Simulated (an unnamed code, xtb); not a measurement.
One start, two levels: trigermane (intended: SMILES [GeH3][GeH2][GeH3]), torsions set: Ge1-Ge2-Ge3-H9 = 60 deg, H4-Ge1-Ge2-Ge3 = 0 deg.

```xyz
11

Ge    -1.7365     1.0552     0.0314
Ge    -0.1431    -0.5806     0.7086
Ge     1.8603    -0.6384    -0.5705
H     -1.3189     1.8935    -1.1416
H     -3.0561     0.4535    -0.3658
H     -2.0726     2.0423     1.1140
H     -0.7951    -1.9444     0.7344
H      0.1915    -0.3604     2.1672
H      2.6032     0.6632    -0.5240
H      1.6255    -0.9044    -2.0316
H      2.8421    -1.6795    -0.1220
```
Charge 0, spin multiplicity 1.

With GFN2-xTB in xtb 6.7.1 the first stationary point (first-order saddle, 34i cm⁻¹; Cs, probably held by the symmetry of the start) lies 0.07 kcal/mol below the start; after following the imaginary mode down by a further 0.11 kcal/mol, the intended bonds are there; point group C2v.

Task: What does PBE0/def2-TZVP, restricted (unnamed code) give from the same start?

Result: The same connectivity: the first stationary point (first-order saddle, 74i cm⁻¹; Cs, probably held by the symmetry of the start) lies 4.09 kcal/mol below the start; after following the imaginary mode down by a further 0.60 kcal/mol, the intended bonds are there; point group C2v.
Distances (Å): Ge1–Ge2 2.425, Ge1–H4 1.538, Ge1–H5 1.538, Ge1–H6 1.538, Ge2–Ge3 2.425, Ge2–H7 1.541, Ge2–H8 1.541, Ge3–H9 1.538, Ge3–H10 1.538, Ge3–H11 1.538; angles (°): Ge2–Ge1–H4 110.1, Ge2–Ge1–H5 110.8, Ge2–Ge1–H6 110.0, H4–Ge1–H5 108.7, H4–Ge1–H6 108.5, H5–Ge1–H6 108.7, Ge1–Ge2–Ge3 111.6, Ge1–Ge2–H7 109.4, Ge1–Ge2–H8 109.3, Ge3–Ge2–H7 109.4, Ge3–Ge2–H8 109.4, H7–Ge2–H8 107.6, Ge2–Ge3–H9 110.1, Ge2–Ge3–H10 110.1 (the first ones only).  Bonds are judged by distance (1.2 times the sum of covalent radii, 1.32 for bridging hydrogen, 1.5 where pieces are held stiffly; atoms across a flat four-ring of two O, N, S or halogen bridges, and doubly bridged s-block atoms, are not joined).
